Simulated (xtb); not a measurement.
C$_{2}$H$_{6}$OZn, charge +2, triplet, at the geometry of the source list (GFN-xTB shapes and energies of metal compounds can be far from the true ones) (a state made from the parent by changing its charge; the spin is typed, not shown lowest); GFN2-xTB (xtb).

Input for xtb:
```
$ xtb mol.xyz --gfn 2 --chrg 2 --uhf 2 --json

# file mol.xyz
10

Zn     1.01820000     0.69780000     0.89030000
C      0.34110000    -0.64110000    -0.45740000
C     -1.00680000    -0.29150000    -1.07450000
H      0.24890000    -1.57630000     0.09250000
H      1.06390000    -0.80590000    -1.25070000
H     -0.95520000     0.62120000    -1.66360000
H     -1.77450000    -0.16580000    -0.31420000
H     -1.32120000    -1.09920000    -1.73790000
O      0.92110000     1.32930000     2.50770000
H      1.46450000     1.93140000     3.00790000
```

Problem. Write the output that xtb gives for this input, abridged.

Solution. 
```
   ID    Z sym.   atoms
    1   30 Zn     1
    2    6 C      2, 3
    3    1 H      4-8, 10
    4    8 O      9

           -------------------------------------------------
          |                Calculation Setup                |
           -------------------------------------------------

           -------------------------------------------------
          |                 G F N 2 - x T B                 |
           -------------------------------------------------

          ...................................................
          :                      SETUP                      :
          :.................................................:
          :  # basis functions                  22          :
          :  # atomic orbitals                  22          :
          :  # shells                           14          :
          :  # electrons                        20          :
          :  max. iterations                   250          :
          :  Hamiltonian                  GFN2-xTB          :
          :  restarted?                      false          :
          :  GBSA solvation                  false          :
          :  PC potential                    false          :
          :  electronic temp.          300.0000000     K    :
          :  accuracy                    1.0000000          :
          :  -> integral cutoff          0.2500000E+02      :
          :  -> integral neglect         0.1000000E-07      :
          :  -> SCF convergence          0.1000000E-05 Eh   :
          :  -> wf. convergence          0.1000000E-03 e    :
          :  Broyden damping             0.4000000          :
          :  net charge                          2          :
          :  unpaired electrons                  2          :
          ...................................................

 iter      E             dE          RMSdq      gap      omega  full diag
   1    -10.4844393 -0.104844E+02  0.973E+00    3.56       0.0  T
   2     -9.8202245  0.664215E+00  0.698E+00    5.49       1.0  T
   3    -10.2373124 -0.417088E+00  0.681E+00    3.92       1.0  T
   4    -10.5599931 -0.322681E+00  0.452E+00    4.24       1.0  T
   5    -10.6806228 -0.120630E+00  0.267E+00    3.97       1.0  T
   6    -10.7222278 -0.416050E-01  0.214E+00    4.39       1.0  T
   7    -10.7436689 -0.214411E-01  0.172E+00    4.39       1.0  T
   8    -10.7014752  0.421936E-01  0.244E+00    4.38       1.0  T
   9    -10.7456596 -0.441844E-01  0.153E+00    4.36       1.0  T
  10    -10.7739524 -0.282928E-01  0.666E-01    4.35       1.0  T
  11    -10.7658978  0.805461E-02  0.864E-01    4.33       1.0  T
  12    -10.7713626 -0.546480E-02  0.656E-01    4.32       1.0  T
  13    -10.7777502 -0.638754E-02  0.184E-01    4.32       1.0  T
  14    -10.7781701 -0.419892E-03  0.911E-02    4.32       1.0  T
  15    -10.7782488 -0.787820E-04  0.536E-02    4.32       1.0  T
  16    -10.7782903 -0.414359E-04  0.114E-02    4.32       2.8  T
  17    -10.7782888  0.149136E-05  0.148E-02    4.32       2.1  T
  18    -10.7782922 -0.345138E-05  0.222E-03    4.32      14.2  T
  19    -10.7782923 -0.270179E-07  0.176E-03    4.32      17.9  T
  20    -10.7782923 -0.484132E-07  0.330E-04    4.32      95.9  T
  21    -10.7782923  0.175337E-08  0.465E-04    4.32      68.1  T

   *** convergence criteria satisfied after 21 iterations ***

 transition dipole moment (au) for excitation:          10          11
     X       Y       Z
   0.0485   0.0228  -0.0408  total (au/Debye):    0.067   0.171
 dE (eV)             :    0.777
 oscillator strength :  0.12215E-03

         :::::::::::::::::::::::::::::::::::::::::::::::::::::
         ::                     SUMMARY                     ::
         :::::::::::::::::::::::::::::::::::::::::::::::::::::
         :: total energy             -10.654536020694 Eh    ::
         :: gradient norm              0.106778822977 Eh/a0 ::
         :: HOMO-LUMO gap              4.316845631158 eV    ::
         ::.................................................::
         :: SCC energy               -10.778290521249 Eh    ::
         :: -> isotropic ES            0.457459855732 Eh    ::
         :: -> anisotropic ES         -0.036553385758 Eh    ::
         :: -> anisotropic XC          0.005821108784 Eh    ::
         :: -> dispersion             -0.002675459474 Eh    ::
         :: repulsion energy           0.123754500555 Eh    ::
         :: add. restraining           0.000000000000 Eh    ::
         :: total charge               2.000000000918 e     ::
         :::::::::::::::::::::::::::::::::::::::::::::::::::::

           -------------------------------------------------
          |                Property Printout                |
           -------------------------------------------------

    * Orbital Energies and Occupations

         #    Occupation            Energy/Eh            Energy/eV
      -------------------------------------------------------------
         1        2.0000           -1.0815122             -29.4294
         2        2.0000           -1.0770168             -29.3071
         3        2.0000           -1.0134505             -27.5774
         4        2.0000           -0.9812493             -26.7012
         5        2.0000           -0.9508939             -25.8751
         6        2.0000           -0.9373712             -25.5072
         7        2.0000           -0.9257101             -25.1899
         8        2.0000           -0.8957574             -24.3748
         9        1.7583           -0.8770746             -23.8664
        10        1.2417           -0.8749021             -23.8073
        11        1.0000           -0.8463419             -23.0301 (HOMO)
        12                         -0.6877007             -18.7133 (LUMO)
        13                         -0.4781593             -13.0114
        14                         -0.4315488             -11.7430
        15                         -0.3294558              -8.9649
        16                         -0.2760037              -7.5104
        17                         -0.2449991              -6.6668
        18                         -0.2133694              -5.8061
        19                         -0.1949187              -5.3040
        20                         -0.1554379              -4.2297
        21                         -0.1429475              -3.8898
        22                          0.2735287               7.4431
      -------------------------------------------------------------
                  HL-Gap            0.1586412 Eh            4.3168 eV
             Fermi-level           -0.8215048 Eh          -22.3543 eV

     #   Z          covCN         q      C6AA      α(0)
     1  30 Zn       1.575     0.425   119.917    21.391
     2   6 C        3.654    -0.040    21.602     6.673
     3   6 C        3.758    -0.117    22.783     6.805
     4   1 H        0.925     0.287     0.747     1.352
     5   1 H        0.925     0.290     0.738     1.343
     6   1 H        0.925     0.291     0.735     1.341
     7   1 H        0.925     0.290     0.737     1.343
     8   1 H        0.924     0.293     0.730     1.336
     9   8 O        1.543    -0.184    17.167     5.589
    10   1 H        0.806     0.463     0.384     0.973

 Mol. C6AA /au·bohr⁶  :        848.939449
 Mol. C8AA /au·bohr⁸  :      32821.582683
 Mol. α(0) /au        :         48.147188

Wiberg/Mayer (AO) data.
largest (>0.10) Wiberg bond orders for each atom

 ---------------------------------------------------------------------------
     #   Z sym  total        # sym  WBO       # sym  WBO       # sym  WBO
 ---------------------------------------------------------------------------
     1  30 Zn   1.769 --     9 O    0.960     2 C    0.642
     2   6 C    3.769 --     3 C    1.283     5 H    0.782     4 H    0.773
                             1 Zn   0.642     9 O    0.161
     3   6 C    3.793 --     2 C    1.283     8 H    0.775     6 H    0.764
                             7 H    0.758
     4   1 H    0.876 --     2 C    0.773
     5   1 H    0.872 --     2 C    0.782
     6   1 H    0.856 --     3 C    0.764
     7   1 H    0.854 --     3 C    0.758
     8   1 H    0.865 --     3 C    0.775
     9   8 O    2.051 --     1 Zn   0.960    10 H    0.767     2 C    0.161
    10   1 H    0.785 --     9 O    0.767
 ---------------------------------------------------------------------------

Topologies differ in total number of bonds
Writing topology from bond orders to xtbtopo.mol

molecular dipole:
                 x           y           z       tot (Debye)
 q only:        0.464       0.246       0.063
   full:        0.824       0.482       0.045       2.429
molecular quadrupole (traceless):
                xx          xy          yy          xz          yz          zz
 q only:       -3.532       7.168      -4.779      14.991      15.098       8.311
  q+dip:       -2.549       8.841      -4.196      15.883      15.486       6.744
   full:       -1.833       8.524      -3.827      15.519      14.308       5.660

           -------------------------------------------------
          | TOTAL ENERGY              -10.654536020694 Eh   |
          | GRADIENT NORM               0.106778822977 Eh/α |
          | HOMO-LUMO GAP               4.316845631158 eV   |
           -------------------------------------------------

normal termination of xtb
```
